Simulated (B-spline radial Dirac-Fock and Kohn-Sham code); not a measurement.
## How the binding energies of Lr⁷⁵⁺ add up

System: the Lr⁷⁵⁺ ion, [Ar] 3d10; nuclear rms radius 5.9465 fm (A = 266).

These are calculated numbers from a radial B-spline solver; the model is multi-electron Dirac-Fock with separately optimised hole states, Breit and Lamb-shift corrections added in first order. Correlation energy is missing from these numbers. Energies are counted from the vacuum level.

All terms are in eV, carry their sign (relaxation lowers the binding energy) and add up to the binding energy; ⟨r⟩ is the mean radius of the orbital in the initial state.

| subshell | −ε (Koopmans) | relaxation | Breit | self-energy | vacuum polarisation | binding energy | ⟨r⟩ (bohr) |
| --- | --- | --- | --- | --- | --- | --- | --- |
| 1s | 159648.7 | -64.20 | -711.97 | -551.64 | 165.09 | 158485.9 | 0.011 |
| 2s | 35646.5 | -22.15 | -95.98 | -99.11 | 29.25 | 35458.5 | 0.047 |
| 2p1/2 | 34702.5 | -27.90 | -159.05 | -15.79 | 5.39 | 34505.2 | 0.037 |
| 2p3/2 | 27821.8 | -20.49 | -76.60 | -9.80 | -0.67 | 27714.2 | 0.049 |
| 3s | 13015.3 | -3.49 | -22.71 | -24.48 | 7.32 | 12971.9 | 0.121 |
| 3p1/2 | 12597.8 | -4.46 | -36.67 | -4.88 | 1.57 | 12553.4 | 0.113 |
| 3p3/2 | 10873.7 | -2.91 | -17.15 | -3.21 | -0.17 | 10850.3 | 0.132 |
| 3d3/2 | 10264.4 | -4.45 | -16.47 | 0.85 | -0.20 | 10244.1 | 0.113 |
| 3d5/2 | 9936.7 | -3.78 | -11.42 | 0.08 | -0.17 | 9921.4 | 0.118 |

For the deepest level, K (1s), the Breit terms make up -0.449 % of the binding energy, QED -0.244 % and orbital relaxation -0.041 %.

Spin-orbit splittings: 2p 6790.9 eV, 3p 1703.1 eV, 3d 322.7 eV.

Going to the tabulated ground configuration of the next ion removes an electron from M5 (3d5/2), computed at 9921.4 eV. NIST lists 9920 ± 100 eV as the ionisation energy of this species (theoretical), -1.41 eV from the computed value, within the stated uncertainty.
